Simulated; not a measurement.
A set of 12 reactions (redistribution), with CCSD(T)/CBS values in kJ/mol:

```
                                                                               reaction      ΔE
                   `OP[SiH2][GaH2]` + `Cl[SiH]1CN1` → `P[SiH2][GaH2]` + `O[Si]1(Cl)CN1`   -94.5
                              `C[B](N)[GaH2]` + `F[SiH2]P` → `P[SiH2][GaH2]` + `CB(N)F`   -48.3
                    `NC[SiH2]O` + `CO[SiH2]S[SiH2]F` → `O[SiH2]S[SiH2]F` + `CO[SiH2]CN`    -0.2
                `[GeH3][SiH]1CS1` + `NB1O[SiH2]1` → `[GeH3][B]1O[SiH2]1` + `N[SiH]1CS1`    64.0
                               `[Br][SnH]([Br])[Br]` + `BN` → `[Br][SnH2][Br]` + `NBBr`    21.5
                       `C[NH][AlH][O][SiH3]` + `OBCO` → `C[NH][AlH][OH]` + `OCBO[SiH3]`    37.8
                                    `B/N=C\Cl` + `C=C[SiH3]` → `BC=C` + `[SiH3]/N=C/Cl`    46.7
                    `SB(Cl)Br` + `[NH2][Y]([OH])[OH]` → `NB(S)Br` + `[OH][Y]([OH])[Cl]`  -177.1
                              `CB[CH2][AlH2]` + `CC(C)BO` → `CBC(C)C` + `OB[CH2][AlH2]`     9.5
`C#[C][SnH2][C]#C` + `C[NH][Al]([CH3])[F]` → `C#[C][SnH2][F]` + `C#[C][Al]([CH3])[NH]C`    86.6
                         `CC[SiH](O)O` + `B[Si](C)(N)F` → `CC[SiH2]O` + `C[Si](N)(F)BO`   -22.9
`CO[SiH2]N[SiH2]Cl` + `O[SiH2]/C=C/[SiH3]` → `[SiH3]/C=C\[SiH2]Cl` + `CO[SiH2]N[SiH2]O`     7.6
```

Calculated with an electronic-structure code (gas phase, PBE0-D4/def2-TZVP geometries, no zero-point term in ΔE). CCSD(T)/CBS is the MP2 limit (def2-TZVPP, def2-QZVPP) plus CCSD(T) − MP2 in def2-TZVPP, frozen cores. This one scheme is used for every species. Double bonds are as drawn, so ΔE can hold a change between cis and trans. Functionals use def2-TZVPP. B3LYP here is the variant with VWN-RPA as its local correlation; programs differ in this. def2 core potentials past Kr. For Br, Ga, Ge, Sn, Y outer-core shells are correlated without core-valence functions, which leaves a few kJ/mol of doubt a bond. Scalar relativity is left out up to krypton. One conformer a species, not always the lowest. Close contacts that the SMILES don't draw, and that count in the energies: Ga···O 2.19 Å in `OP[SiH2][GaH2]`.

(1) Give the mean, mean absolute and largest difference (level minus CCSD(T)/CBS, kJ/mol) for: PBE-D4, ωB97X-V, ωB97M-V, B2PLYP, r2SCAN, PBE0, B3LYP, HF/def2-TZVPP, MP2/def2-TZVPP, SCS-MP2/def2-TZVPP, SCS-MP2/def2-QZVPP, HF/CBS(def2), MP2/CBS(def2), CCSD/CBS(def2). (Estimate.)

The largest T1 diagnostic in the set is 0.015, for `[GeH3][B]1O[SiH2]1` (customary mark 0.02).

CCSD(T)/CBS is a level of theory with its own doubt, and the functionals carry their triple-zeta basis error, so these figures describe this set and don't rank the functionals.

Results:

(1) The calculation gave: 
| level | mean | mean absolute | largest |
| --- | --- | --- | --- |
| PBE-D4 | 0.8 | 8.4 | 19.9 |
| ωB97X-V | -1.5 | 3.5 | -7.3 |
| ωB97M-V | -0.7 | 3.3 | -5.4 |
| B2PLYP | -0.6 | 2.6 | -4.6 |
| r2SCAN | -0.8 | 4.8 | 11.8 |
| PBE0 | -1.3 | 6.1 | -14.7 |
| B3LYP | -1.1 | 4.9 | -9.7 |
| HF/def2-TZVPP | -6.3 | 10.0 | -34.3 |
| MP2/def2-TZVPP | 0.7 | 2.7 | 10.9 |
| SCS-MP2/def2-TZVPP | -0.1 | 2.1 | 6.9 |
| SCS-MP2/def2-QZVPP | 0.0 | 1.9 | -5.6 |
| HF/CBS(def2) | -6.2 | 10.2 | -34.5 |
| MP2/CBS(def2) | 1.0 | 2.0 | 5.0 |
| CCSD/CBS(def2) | -0.8 | 1.6 | -5.3 |

Wall-clock times of runs on species here (5 to 16 atoms): PBE-D4/def2-TZVPP single point (47 runs), 0.7 to 12 s each on 2 to 4 threads, plus one NVIDIA H100 GPU for 4 of the runs; wB97X-V/def2-TZVPP single point (47 runs), 1.8 to 28 s each on 2 to 4 threads, plus one NVIDIA H100 GPU for 4 of the runs; wB97M-V/def2-TZVPP single point (47 runs), 2.2 to 52 s each on 2 to 4 threads, plus one NVIDIA H100 GPU for 4 of the runs; MP2/def2-QZVPP single point (45 runs), 3.5 to 52 s each on 2 to 4 threads, plus one NVIDIA H100 GPU for 6 of the runs; PBE0-D4/def2-TZVP relaxation (47 runs), 3.3 s to 2.4 min each on 2 to 4 threads, plus one NVIDIA H100 GPU for 6 of the runs; PBE0-D4/def2-TZVP vibrational analysis (33 runs), 9 s to 5.3 min each on 2 to 4 threads, plus one NVIDIA H100 GPU for 2 of the runs. They ran on various AMD EPYC, Arm Neoverse and Intel Xeon processors (where recorded). Some hosts and some GPUs were shared with other jobs. The program was a development build.
